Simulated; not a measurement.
Results of a calculation; reference values are marked as such.
Rg, 111 electrons, occupied as [Rn] 5f13 6d10 7s1 7p1 (a chosen configuration; the ground configuration is not known). Level of theory: scalar-relativistic Kohn-Sham, SCAN, spin-unpolarised, spherical densities, finite nucleus; meta-GGA in the generalised Kohn-Sham scheme; Fermi nuclear charge, rms radius 6.05 fm (estimated from 0.836 A^(1/3) + 0.57 fm) (a radial shooting solver on a logarithmic mesh with Libxc functionals).

Radial electron density D(r) = 4 pi r^2 rho(r):

```
   r/bohr * D(r) (the largest magnitude, 232, reaches the edge; | marks zero)
 0.002343 |                              *
 0.003253 |                                    *
 0.004516 |                                        *
 0.006319 |                                        *
 0.008772 |                                     *
  0.01218 |                                  *
   0.0169 |                                      *
  0.02347 |                                                *
  0.03284 |                                                      *
  0.04558 |                                              *
  0.06328 |                                            *
  0.08784 |                                                      *
   0.1229 |                                            *
   0.1706 |                                     *
   0.2369 |                                        *
   0.3288 |                     *
   0.4565 |                *
   0.6388 |             *
   0.8867 |      *
    1.231 |   *
    1.709 | *
    2.372 |*
    3.319 *
    4.608 *
    6.397 *
     8.88 *
    12.33 *
```

D(r) has 5 maxima, at r = 0.00538, 0.0315, 0.0914, 0.217, 0.494 bohr, and minima at 0.0125, 0.0561, 0.156, 0.415 bohr, inside which lie 1.78, 10.53, 30.21, 62.96 electrons.

The calculation behind this took 0.17 s on one thread (processor not recorded).
